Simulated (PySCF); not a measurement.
Computed with PBE-D3(BJ)/def2-TZVP // B3LYP-D3(BJ)/def2-TZVP in PySCF. Isolated molecules, 0 K electronic values unless said otherwise. One relaxed conformer stands for a flexible species; it need not be the lowest. 

Reference species (SMILES): `SCSS` (neutral, multiplicity 1).

```yaml
S1 oscillator strength: 0.001
HOMO: -5.71 eV
```

Changed species: `C(S)(S)S`.

**Question.** What does the change do to the S1 oscillator strength and HOMO?

**Answer.** the S1 oscillator strength is nearly the same; the HOMO rises by 0.37 eV, to -5.34 eV.
